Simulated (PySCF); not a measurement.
**Circular dichroism: `CC1=C[C@@H]1[Si@H](C)BF`, C₅H₁₀BFSi**

Geometry:
```json
{"atom": "C1", "x (Å)": "2.536", "y (Å)": "1.259", "z (Å)": "-0.085"}
{"atom": "C2", "x (Å)": "1.771", "y (Å)": "0.115", "z (Å)": "0.410"}
{"atom": "C3", "x (Å)": "1.646", "y (Å)": "-1.110", "z (Å)": "0.812"}
{"atom": "C4", "x (Å)": "0.363", "y (Å)": "-0.306", "z (Å)": "0.769"}
{"atom": "Si5", "x (Å)": "-0.968", "y (Å)": "-0.587", "z (Å)": "-0.565"}
{"atom": "C6", "x (Å)": "-1.752", "y (Å)": "1.118", "z (Å)": "-0.929"}
{"atom": "B7", "x (Å)": "-2.277", "y (Å)": "-1.929", "z (Å)": "0.059"}
{"atom": "F8", "x (Å)": "-3.410", "y (Å)": "-1.541", "z (Å)": "0.612"}
{"atom": "H9", "x (Å)": "2.181", "y (Å)": "1.529", "z (Å)": "-1.080"}
{"atom": "H10", "x (Å)": "3.598", "y (Å)": "1.027", "z (Å)": "-0.135"}
{"atom": "H11", "x (Å)": "2.387", "y (Å)": "2.120", "z (Å)": "0.567"}
{"atom": "H12", "x (Å)": "2.054", "y (Å)": "-2.061", "z (Å)": "1.049"}
{"atom": "H13", "x (Å)": "-0.013", "y (Å)": "0.046", "z (Å)": "1.734"}
{"atom": "H14", "x (Å)": "-0.226", "y (Å)": "-0.981", "z (Å)": "-1.785"}
{"atom": "H15", "x (Å)": "-2.234", "y (Å)": "1.522", "z (Å)": "-0.042"}
{"atom": "H16", "x (Å)": "-2.509", "y (Å)": "1.048", "z (Å)": "-1.705"}
{"atom": "H17", "x (Å)": "-1.011", "y (Å)": "1.841", "z (Å)": "-1.257"}
{"atom": "H18", "x (Å)": "-2.144", "y (Å)": "-3.101", "z (Å)": "0.035"}
```

Method used: TDDFT LC-wPBE/def2-SVPD circular dichroism and optical rotation, one conformer, gas phase (PySCF 2.14.0). Geometry: GFN2-xTB.

The molecule is flexible and this is one conformer; a measurement averages over conformers.

Task: Assign R or S to each stereocentre.

Result: C4 S, Si5 S.

Task: Which excitations and rotatory strengths does the calculation give?

Result: Rotatory strengths R in 10⁻⁴⁰ esu² cm², velocity form and length form (origin at the centre of mass); f in length form.
| state | E (eV) | λ (nm) | f | R (velocity) | R (length) | main |
| --- | --- | --- | --- | --- | --- | --- |
| 1 | 4.58 | 271 | 0.021 | +43.8 | +44.5 | HOMO−1→LUMO 0.51, HOMO→LUMO 0.25 |
| 2 | 5.70 | 218 | 0.036 | -13.7 | -14.1 | HOMO→LUMO 0.62, HOMO−1→LUMO 0.20 |
| 3 | 5.93 | 209 | 0.075 | +35.2 | +34.1 | HOMO→LUMO+2 0.62, HOMO→LUMO+1 0.16 |
| 4 | 6.64 | 187 | 0.009 | +10.6 | +11.0 | HOMO−1→LUMO+2 0.41, HOMO−2→LUMO+2 0.15 |
| 5 | 7.07 | 175 | 0.006 | -5.6 | -4.7 | HOMO−2→LUMO 0.37, HOMO→LUMO+4 0.14 |
| 6 | 7.16 | 173 | 0.026 | -41.4 | -41.6 | HOMO→LUMO+4 0.27, HOMO−2→LUMO 0.21 |
| 7 | 7.21 | 172 | 0.016 | -44.6 | -43.7 | HOMO→LUMO+1 0.38, HOMO→LUMO+4 0.13 |
| 8 | 7.53 | 165 | 0.014 | -63.0 | -63.5 | HOMO−4→LUMO+2 0.31, HOMO−2→LUMO+2 0.10 |

Among the states computed, the strongest CD band (largest |R|) is state 8. The largest dissymmetry factor in size, g = 4R/(D+G), with D and G the electric and magnetic dipole strengths, is -0.052 for state 8 (velocity form, f = 0.014), among bands with |R| over 0.5. The mirror image has the same energies and oscillator strengths and all R with the opposite sign.

Time and hardware: the PySCF run behind this (18 atoms in its input) needed 2 min of wall time on one thread of Arm Neoverse V1, with a peak memory of 0.99 GiB. The host was shared with other jobs, which can slow a run.
